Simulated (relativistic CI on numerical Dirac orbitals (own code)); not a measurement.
Hyperfine structure of Ac LVIII, mass number 227

Method of calculation: Dirac-Coulomb-Breit CI, separate exchange-only KLI orbitals for each configuration, model QED (radiative potential, 1s self-energy scaled to tabulated hydrogen-like ionisation energies), unscaled Slater integrals (own radial code, finite nucleus).

CI space (outside the closed core [Ar] 3d10): 4s2.4p2, 4s.4p3, 4s2.4p.4d, 4p4, 4s2.4d2, 4s2.4p.4f, 4s.4p2.4d, 4s2.4f2, 4s.4p2.4f, 4p2.4d2, 4s2.4d.4f, 4p3.4d, 4s.4p.4d2, 4p2.4f2, 4p3.4f, 4s.4p.4d.4f. Levels of other configurations are missing.

Nuclear spin I = 3/2, μ = 1.1 μN, Q = 1.74 b (tables of Stone and Pyykkö). The electronic factors are computed for point nuclear moments, without core polarisation or the Bohr-Weisskopf and QED corrections.

```json
{"Level": "4s2.4p2 3P_1", "E (eV)": "253.896", "A (GHz)": "-176.7", "B (GHz)": "234"}
{"Level": "4s2.4p2 1D_2", "E (eV)": "259.545", "A (GHz)": "363", "B (GHz)": "437"}
{"Level": "4s2.4p.4d 3F°_2", "E (eV)": "461.182", "A (GHz)": "329.4", "B (GHz)": "97.2"}
{"Level": "4s2.4p2 3P_2", "E (eV)": "517.801", "A (GHz)": "94.83", "B (GHz)": "29.8"}
{"Level": "4s2.4p.4d 3F°_3", "E (eV)": "529.201", "A (GHz)": "213.7", "B (GHz)": "63.7"}
```

Levels with J = 0, under 50 % of one LS term, or S terms without an open s electron are left out. Small factors come from cancelling terms and can be off by tens of per cent or more.

At this charge energies of transitions that change n are usually good to better than 1 %, and those within a shell (Δn = 0) to a few per cent.

(1) Give the hyperfine levels of 4s2.4p2 3P_1 relative to its centre of gravity.

## Answers

(1) With K = F(F + 1) − I(I + 1) − J(J + 1), E = AK/2 + B[¾K(K + 1) − I(I + 1)J(J + 1)]/[2I(2I − 1)J(2J − 1)]: F = 1/2: 734.1, F = 3/2: -57.24, F = 5/2: -206.5 GHz.

LS names give the leading component of a level, which can be under half, so a name can repeat, a term be missing and a line seem to break the LS rules.

Run time: the calculation behind this took 1.4 s of wall time on one thread (processor not recorded).
